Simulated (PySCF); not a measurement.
C₃H₄BrN.
Numbering: `[CH2:1]=[N:2]/[CH:3]=[CH:4]\[Br:5]` (hydrogens: H6, H7 on C1; H8 on C3; H9 on C4)

Method used: PBE0-D3(BJ)/def2-SVP geometry optimisation, gas phase (PySCF 2.14.0).

**Question.** Give the optimised bond lengths and angles.

**Answer.** 
```json
{"bond": "C1=N2", "length (bohr)": "2.401"}
{"bond": "N2–C3", "length (bohr)": "2.611"}
{"bond": "C3=C4", "length (bohr)": "2.536"}
{"bond": "C4–Br5", "length (bohr)": "3.522"}
{"bond": "C1–H6", "length (bohr)": "2.074"}
{"bond": "C1–H7", "length (bohr)": "2.094"}
{"bond": "C3–H8", "length (bohr)": "2.085"}
{"bond": "C4–H9", "length (bohr)": "2.062"}
```

A selection of angles:
```json
{"angle": "N2–C1–H6", "degrees": "119.4"}
{"angle": "N2–C1–H7", "degrees": "123.4"}
{"angle": "H6–C1–H7", "degrees": "117.3"}
{"angle": "C1–N2–C3", "degrees": "118.5"}
{"angle": "N2–C3–C4", "degrees": "123.6"}
{"angle": "N2–C3–H8", "degrees": "119.3"}
{"angle": "C4–C3–H8", "degrees": "117.1"}
{"angle": "C3–C4–Br5", "degrees": "124.3"}
{"angle": "C3–C4–H9", "degrees": "121.4"}
{"angle": "Br5–C4–H9", "degrees": "114.2"}
```

Torsions: C1–N2–C3–C4 180° (antiperiplanar); N2–C3–C4–Br5 0° (synperiplanar).

The C–N distances run from 1.271 Å (C1=N2, drawn double) to 1.382 Å (N2–C3, drawn single), a spread of 0.111 Å. Of the pairs four or more bonds apart, H7···H8 is among the closest relative to their van der Waals radii: 2.30 Å, 96 % of the sum of Bondi's values. The 5 heavy atoms lie in one plane (0.003 Å rms).

Point group: Cs (tolerance 0.08 Å). Not checked by PBE0-D3(BJ)/def2-SVP frequencies. The numbers are those of one conformer.

The PBE0-D3(BJ)/def2-SVP geometry optimisation behind this (9 atoms in its input) took 37 s on one thread of Arm Neoverse V1, with a peak memory of 0.44 GiB. The host was shared, so the time is rough.
